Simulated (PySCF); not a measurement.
Gas-phase reaction: 2 Si(OH)₃OCH₃ + 2 C₄H₆ (cyclic) → 2 H₂SiO + 3 CH₃COOH + C₄H₈ (isobutene)

Method: PySCF energies plus ideal-gas RRHO corrections (1 bar). † marks an energy on the PBE0/def2-TZVP geometry and frequencies; other levels use their own. All species are closed-shell singlets. B3LYP is the form with VWN-RPA correlation. Si(OH)₃OCH₃, H₂SiO: computed as isolated molecules; such fragments, hydroxides, amides, oligomers or adducts are transient or little studied in the gas.

ωB97M-V/def2-TZVP† gives ΔH°(298 K) = 741 kJ.

### Question
What do PBE/def2-SVP, r2SCAN/def2-TZVP†, B3LYP/def2-TZVP† give?

### Answer
PBE/def2-SVP: 520 kJ; r2SCAN/def2-TZVP†: 699 kJ; B3LYP/def2-TZVP†: 648 kJ. For scale, ΔH°(298 K) is 741 kJ at this level, 729 kJ at ωB97X-V/def2-TZVP†, and runs from 520 to 816 kJ over the 17 levels computed.
